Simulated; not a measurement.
Input (PBE0/def2-QZVPP):
A basis named .json is the Basis Set Exchange file of that set.

Input:
```yaml
crystal:
  periodic: [false, false, false]
  atoms:
    - {symbol: Sn, position_ang: [-0.03075112, 0.00813358, 0.01617846]}
    - {symbol: H, position_ang: [-0.52910666, 1.41107011, -1.20943496]}
    - {symbol: H, position_ang: [0.32364120, -1.15571194, -1.27742072]}
    - {symbol: H, position_ang: [0.13402966, -1.30657346, 1.41728878]}
    - {symbol: H, position_ang: [1.60899190, 0.64453646, 0.26064385]}
basis:
  gaussian:
    orbitals: def2-QZVPP.json
hamiltonian:
  xc: {name: PBE0}
total_charge: -1
magnetization: {spin_polarized: true, initial_magnetization: 1}
```

End of the output:

```
integrals: 0.06 GiB planned
721 factors; their error is unknown
mean field: 0.95 GiB planned
mean field evaluation 1: about -5894.4095 eV, gradient 1.2e1 eV
mean field evaluation 2: about -5894.5564 eV, gradient 1.3e1 eV
mean field evaluation 4: about -5895.1021 eV, gradient 4.0e-1 eV
mean field evaluation 8: about -5895.1700 eV, gradient 1.2e-1 eV
mean field evaluation 16: about -5895.1700 eV, gradient 8.8e-5 eV
mean field -5895.17003247 eV, -216.6435028034 hartree, gradient 8.8e-5 eV, S^2 0.760955; 0 other end points of the search recorded, 0 dependent functions left out
reference -5895.17007003 eV, -216.6435041839 hartree; 14, 13 occupied and 188, 189 virtual orbitals, 721 factors
Total energy: -5895.17007003 eV, -216.6435041839 hartree
```
